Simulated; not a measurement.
Ideal-gas functions of CH4ClFOSi (`CO[SiH](F)Cl`) at 800 K and 1 bar, from a frequency run at PBE0-D4/def2-TZVP.

Molar mass 114.58 g/mol, point group C1 (symmetry number 1), electronic degeneracy 1, moments of inertia 129.108, 201.616, 278.128 u Å². Harmonic wavenumbers (cm⁻¹, unscaled): 67, 82, 147, 247, 297, 410, 553, 769, 823, 847, 933, 1166, 1184, 1223, 1483, 1497, 1500, 2327, 3042, 3114, 3143.

Use S(trans) = R[1.5 ln M + 2.5 ln T − 1.1517]; rotational temperatures θ = 24.2544 K / I; S(rot) = R[ln(√π/σ · √(T³/θAθBθC)) + 1.5]; for each mode x = 1.438777 ν̃/T, S = R[x/(eˣ − 1) − ln(1 − e⁻ˣ)] and H = RT x/(eˣ − 1); 1 cm⁻¹ = 0.0119627 kJ/mol; R = 8.31446 J/(mol·K).

Q: By hand: the entropy, in J/(mol·K).

A: Translation 188.5. Rotation: θ = 0.1879, 0.1203, 0.0872 K, giving 126.5. Vibration, mode by mode: 25.91, 24.24, 19.40, 15.13, 13.63, 11.03, 8.69, 6.25, 5.77, 5.58, 4.92, 3.53, 3.44, 3.26, 2.25, 2.21, 2.20, 0.67, 0.23, 0.20, 0.19, in all 158.7. Electronic 0.0. Sum 473.7 J/(mol·K).

Q: By hand: H − E and G − E in kJ/mol, counted from the electronic energy.

A: Zero-point energy ½ × 24854 × 0.0119627 = 148.7; thermal vibration 58.8; translation, rotation and pV give 4 RT = 26.6. H − E = 234.1 kJ/mol, and G − E = 234.1 − 800 × 473.7/1000 = -144.9 kJ/mol.

Vibration gives 34 % of the entropy, 69.6 J/(mol·K) of it from the modes under 150 cm⁻¹: soft modes count most, and the harmonic formula is weakest for them. The sum counts one conformer and one mirror image; others add a mixing term.

Wall-clock times of runs on this molecule (9 atoms): PBE0-D4/def2-TZVP relaxation, 12 s; PBE0-D4/def2-TZVP vibrational analysis, 58 s. They ran on 4 threads of Intel Xeon 6975P-C. The hosts were shared, so the times are rough. The program was a development build.
